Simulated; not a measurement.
Kinetic energies: the exact non-interacting value of the Kohn-Sham orbitals and orbital-free approximations, in hartree. Species: In+ [Kr] 4d10 5s2; Rf4+ [Rn] 5f14. Method: non-relativistic Kohn-Sham, exchange-only PBE, spin-polarised, spherical densities, point nucleus; computed with a radial shooting solver on a logarithmic mesh with Libxc functionals. Every spin shell is full or empty, so the densities are truly spherical. Functionals are evaluated on that one density, not self-consistently.

| functional | In+ | Rf4+ |
|---|---|---|
| exact | 5739.32 | 34332.4 |
| Thomas-Fermi | 5434.1 | 32881 |
| von Weizsacker | 2401.0 | 11124 |
| TF + vW | 7835.1 | 44004 |
| TF + vW/9 | 5700.9 | 34117 |
| TF + vW/5 | 5914.3 | 35105 |
| APBEK | 5746.9 | 34352 |
| revAPBEK | 5757.2 | 34393 |
| Perdew 92 | 5701.4 | 34119 |
| Thakkar | 5707.4 | 34044 |
| Pearson | 5686.7 | 34073 |
| LKT | 6849.4 | 39287 |
| PG1 | 6611.8 | 38185 |
| DePristo-Kress | 5734.6 | 34266 |
| Ernzerhof | 5717.0 | 34179 |

Cost: of two timed runs behind this, the shorter took 0.31 s of wall time and the longer 0.46 s, on one thread (processor not recorded).
